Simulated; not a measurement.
Consider the formal exchange of groups at the In–C bond: `N#[C][In]([F])[Cl]` + `CC(C)(C)OC=O` → `CC(C)(C)[O][In]([F])[Cl]` + `N#CC=O`.

Isolated molecules relaxed with PBE0-D4/def2-TZVP; ΔE leaves out vibrations. CCSD(T)/CBS adds triple-zeta CCSD(T) − MP2 to the extrapolated MP2 energy (def2 sets, frozen cores). Functionals use def2-TZVPP. Elements past krypton have def2 core potentials. For In outer-core shells are correlated without core-valence functions, which leaves a few kJ/mol of doubt a bond. One conformer a species, not always the lowest.

`N#[C][In]([F])[Cl]`:

```xyz
5

N    -2.539    0.550    0.341
C    -1.418    0.310    0.218
In    0.601   -0.126   -0.042
F     1.725   -0.195    1.517
Cl    1.631   -0.539   -2.034
```

`CC(C)(C)OC=O`:

Cartesian coordinates in Å:
```
C -1.105 -1.155 -0.706
C -0.121 -0.196 -0.064
C -0.305 -0.166 1.443
C 1.303 -0.541 -0.462
O -0.501 1.096 -0.639
C 0.141 2.209 -0.316
O 1.063 2.335 0.438
H -0.920 -2.170 -0.350
H -2.131 -0.880 -0.453
H -1.001 -1.143 -1.792
H 0.402 0.512 1.918
H -0.149 -1.170 1.843
H -1.322 0.145 1.696
H 2.021 0.135 -0.001
H 1.528 -1.561 -0.142
H 1.416 -0.495 -1.548
H -0.317 3.046 -0.867
```

`CC(C)(C)[O][In]([F])[Cl]`:

```xyz
17

C     0.998    0.677    0.844
C     0.321   -0.214   -0.187
C    -0.280    0.621   -1.308
C     1.309   -1.227   -0.747
O    -0.696   -0.997    0.437
In   -2.237   -0.198    1.339
F    -3.484   -1.461    2.102
Cl   -2.798    2.017    1.633
H     1.387    0.073    1.667
H     1.828    1.235    0.404
H     0.293    1.412    1.248
H    -0.801   -0.022   -2.020
H     0.491    1.178   -1.847
H    -0.991    1.355   -0.910
H     1.713   -1.843    0.058
H     2.137   -0.723   -1.252
H     0.810   -1.883   -1.463
```

`N#CC=O`:

```xyz
5

N     1.637   -1.083    0.467
C     0.716   -0.446    0.206
C    -0.486    0.319   -0.139
O    -0.532    1.511   -0.060
H    -1.334   -0.301   -0.474
```

Question: Is it downhill or uphill in electronic energy at CCSD(T)/CBS, and by how much? (An estimate is asked.)

Answer: the program gave: Uphill: ΔE = +58.2 kJ/mol.

Question: What do these levels give: BLYP-D4, B97M-V, r2SCAN0-D4, BHLYP-D4, revPBE, BLYP, PBE0, r2SCAN0, CCSD/def2-SVP, HF/def2-QZVPP, HF/CBS(def2), MP2/CBS(def2)? (Best estimate.)

Answer: Computed: BLYP-D4 51.8, B97M-V 60.4, r2SCAN0-D4 74.8, BHLYP-D4 72.8, revPBE 59.6, BLYP 57.0, PBE0 72.4, r2SCAN0 76.1, CCSD/def2-SVP 67.2, HF/def2-QZVPP 90.5, HF/CBS(def2) 90.4, MP2/CBS(def2) 55.2 kJ/mol.

Largest T1 diagnostic among the species: 0.016.

The D4 term adds −4.9 kJ/mol with B3LYP and −2.9 kJ/mol with PBE0; it sums over pairs of atoms, weighted by their polarisabilities, and B3LYP, whose exchange is more repulsive, gets the larger term. In def2-TZVPP, CCSD(T) changes the Hartree–Fock value by −24.6 kJ/mol (the triples alone add −3.1 kJ/mol) and MP2 changes it by −27.7 kJ/mol. From BLYP to BHLYP (50 % exact exchange), in def2-TZVPP and without D4, ΔE moves by +21.6 kJ/mol.

B3LYP here is the variant with VWN-RPA as its local correlation; programs differ in this.

Wall times of runs on species here (5 to 17 atoms): BLYP-D4/def2-TZVPP single point (4 runs), 0.8 to 4.9 s each on 2 threads, plus one NVIDIA H100 GPU for 2 of the runs; BHLYP-D4/def2-TZVPP single point (4 runs), 1.1 to 4.9 s each on 2 threads, plus one NVIDIA H100 GPU for 2 of the runs; r2SCAN0-D4/def2-TZVPP single point (4 runs), 1.9 to 4.2 s each on 2 threads, plus one NVIDIA H100 GPU for 2 of the runs; B97M-V/def2-TZVPP single point (4 runs), 3.7 to 7 s each on 2 threads, plus one NVIDIA H100 GPU for 2 of the runs; CCSD(T)/def2-TZVPP single point (4 runs), 12 to 64 s each on 2 threads, plus one NVIDIA H100 GPU for 2 of the runs; PBE0-D4/def2-TZVP vibrational analysis (2 runs), 27 s to 3.9 min each on 2 threads. They ran on AMD EPYC 7R13 or Arm Neoverse V2 (where recorded). Some hosts and some GPUs were shared, and the program was a development build.
